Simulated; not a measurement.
One start relaxed at several levels (unnamed code in def2-TZVP; the program runs unrestricted): isotetrasilane, multiplicity 3.

```xyz
14

Si    -0.0201     2.1104    -0.6970
Si     0.0578     0.1813     0.5493
Si     1.9501    -1.1613     0.0791
Si    -1.9634    -1.0545     0.3877
H      1.1844     2.9244    -0.6330
H     -0.1838     1.7691    -2.1351
H     -1.1078     3.0151    -0.4174
H      0.1919     0.5964     1.9450
H      3.1856    -0.4246     0.1940
H      1.8569    -1.6395    -1.2675
H      2.0496    -2.3259     0.8848
H     -1.9285    -2.2249     1.2529
H     -3.1255    -0.2504     0.8010
H     -2.1472    -1.5155    -0.9439
```
Charge 0, spin multiplicity 3.

Bonds are judged by distance (1.2 times the sum of covalent radii, 1.32 for bridging hydrogen, 1.5 where pieces are held stiffly; atoms across a flat four-ring of two O, N, S or halogen bridges, and doubly bridged s-block atoms, are not joined).

The multiplicity alone is fixed; the levels may sit in different spatial states.

```
level                                                       first stationary point  lowering from it (kcal/mol)                                                                  final structure  point group  Si–Si bonds (Å)  Si–H bonds (Å)  lowest mode (cm⁻¹)  rough cost (core-s, shared machine)
------------  --------------------------------------------------------------------  ---------------------------  -------------------------------------------------------------------------------  -----------  ---------------  --------------  ------------------  -----------------------------------
PBE           very flat minimum (lowest mode 9 cm⁻¹; its symmetry is not resolved)                          0.0  complex of H7Si3 + H3Si (closest contact H···H 3.3 Å), [SiH3].[SiH3][SiH][SiH3]           C1            2.335  1.496 to 1.502                   9                                 1000
r2SCAN                                         minimum of the loosely bound pieces                          0.0  complex of H7Si3 + H3Si (closest contact H···H 3.3 Å), [SiH3].[SiH3][SiH][SiH3]           C1   2.323 to 2.326  1.485 to 1.491                  21                                 2000
B3LYP (VWN5)                      no bound minimum reached, the pieces drift apart                          0.0   separated H7Si3 + H3Si (closest contact H···H 7.1 Å), [SiH3].[SiH3][SiH][SiH3]           C1            2.339  1.483 to 1.489                   -                                 1000
PBE0          very flat minimum (lowest mode 9 cm⁻¹; its symmetry is not resolved)                          0.0  complex of H7Si3 + H3Si (closest contact H···H 3.3 Å), [SiH3].[SiH3][SiH][SiH3]           C1            2.326  1.486 to 1.491                   9                                 2000
```

At the end point <S²> = 2.01. Which piece holds the spin is not read from the run. Distances between the pieces and their soft modes are only loosely converged.
PBE: At this level the state lies 70.8 kcal/mol above the end found at multiplicity 1.
r2SCAN: At this level the state lies 68.7 kcal/mol above the end found at multiplicity 1.
B3LYP (VWN5): At this level the state lies 68.8 kcal/mol above the end found at multiplicity 1.
PBE0: At this level the state lies 71.6 kcal/mol above the end found at multiplicity 1.
